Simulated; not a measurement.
All-electron atom: La in [Xe] 5d1 6s2. Method: Dirac Kohn-Sham, exchange-only B88, spin-unpolarised, spherical densities, finite nucleus; open shells fill j = l - 1/2 first; Fermi nuclear charge, rms radius 4.855 fm; computed with a radial shooting solver on a logarithmic mesh with Libxc functionals.

Spin-orbit splittings of the eigenvalues, e(l+1/2) - e(l-1/2), with zeta = 2 splitting/(2l+1) and mean radii in bohr:

| shell | occ. | splitting (eV) | zeta (eV) | <r> j=l-1/2 | <r> j=l+1/2 |
|---|---|---|---|---|---|
| 2p | 6 | 413.3 | 275.5 | 0.08990 | 0.09600 |
| 3p | 6 | 80.53 | 53.69 | 0.2747 | 0.2867 |
| 3d | 10 | 17.23 | 6.893 | 0.2577 | 0.2615 |
| 4p | 6 | 17.16 | 11.44 | 0.6747 | 0.7018 |
| 4d | 10 | 2.976 | 1.190 | 0.7624 | 0.7721 |
| 5p | 6 | 2.510 | 1.673 | 1.753 | 1.836 |
| 5d | 1 | 0.1788 | 0.07150 | 3.048 | 3.126 |

Cost: the calculation behind this took 0.11 s on one thread (processor not recorded).
